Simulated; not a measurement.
Species: Pb4+. Configuration: [Xe] 4f14 5d9.75 5f0.25 (fractional occupations, a model configuration).

Calculated with a radial shooting solver on a logarithmic mesh with Libxc functionals: scalar-relativistic Kohn-Sham, LDA (Slater exchange, Perdew-Wang correlation), spin-polarised, spherical densities, point nucleus; open shells are filled with parallel spins first (spin-orbit coupling, left out, can overturn this in heavy ions).

Energy parts (hartree):
| part | energy |
|---|---|
| total | -20866.7402 |
| kinetic | 23587.5167 |
| electron-nucleus | -51991.9933 |
| Hartree | 7911.6327 |
| exchange-correlation | -373.8963 |

Orbitals (lengths in bohr, moments of r in powers of bohr):
| orbital | occ. | eigenvalue (hartree) | <1/r> | <r^4> |
|---|---|---|---|---|
| 1s up | 1 | -3238.112 | 101.4 | 3.537e-07 |
| 1s down | 1 | -3238.112 | 101.4 | 3.537e-07 |
| 2s up | 1 | -580.5408 | 23.80 | 0.00005106 |
| 2s down | 1 | -580.5399 | 23.80 | 0.00005106 |
| 2p up | 3 | -498.3132 | 20.90 | 0.00004238 |
| 2p down | 3 | -498.3124 | 20.90 | 0.00004238 |
| 3s up | 1 | -140.5688 | 8.816 | 0.001834 |
| 3s down | 1 | -140.5682 | 8.816 | 0.001834 |
| 3p up | 3 | -116.9992 | 7.975 | 0.002046 |
| 3p down | 3 | -116.9985 | 7.975 | 0.002046 |
| 3d up | 5 | -92.94069 | 7.487 | 0.001570 |
| 3d down | 5 | -92.93989 | 7.487 | 0.001570 |
| 4s up | 1 | -33.03983 | 3.800 | 0.04007 |
| 4s down | 1 | -33.03878 | 3.800 | 0.04007 |
| 4p up | 3 | -25.31464 | 3.413 | 0.05390 |
| 4p down | 3 | -25.31361 | 3.413 | 0.05389 |
| 4d up | 5 | -16.37741 | 3.069 | 0.07242 |
| 4d down | 5 | -16.37622 | 3.069 | 0.07241 |
| 5s up | 1 | -6.90275 | 1.604 | 0.9468 |
| 5s down | 1 | -6.89717 | 1.605 | 0.9459 |
| 4f up | 7 | -6.50248 | 2.676 | 0.1186 |
| 4f down | 7 | -6.50098 | 2.677 | 0.1185 |
| 5p up | 3 | -4.74804 | 1.373 | 1.678 |
| 5p down | 3 | -4.74133 | 1.374 | 1.676 |
| 5d up | 5 | -2.33624 | 1.040 | 5.263 |
| 5d down | 4.75 | -2.32797 | 1.041 | 5.242 |
| 6s up | 0 | -1.82246 | 0.6413 | 28.35 |
| 6s down | 0 | -1.81146 | 0.6424 | 28.18 |
| 6p up | 0 | -1.35172 | 0.5295 | 59.18 |
| 6p down | 0 | -1.33905 | 0.5306 | 58.90 |
| 6d up | 0 | -0.83926 | 0.3865 | 215.0 |
| 6d down | 0 | -0.82561 | 0.3855 | 219.3 |
| 5f up | 0.25 | -0.71289 | 0.4302 | 155.5 |
| 5f down | 0 | -0.70006 | 0.4305 | 158.4 |
| 6f up | 0 | -0.42263 | 0.2469 | 2049 |
| 6f down | 0 | -0.41790 | 0.2434 | 2142 |

The highest occupied level is 5f up at -19.399 eV. The configuration is held as typed, so some empty levels lie below it. The density falls to 0.001 e/bohr^3 at r = 3.20 bohr. Summed over all electrons, <r^2> = 35.71 bohr^2, which gives a Langevin (diamagnetic) susceptibility term of -28.3 x 10^-6 cm^3/mol. Spin moment in Bohr magnetons: 0.5.

Cost: the calculation behind this took 0.33 s on one thread (processor not recorded).
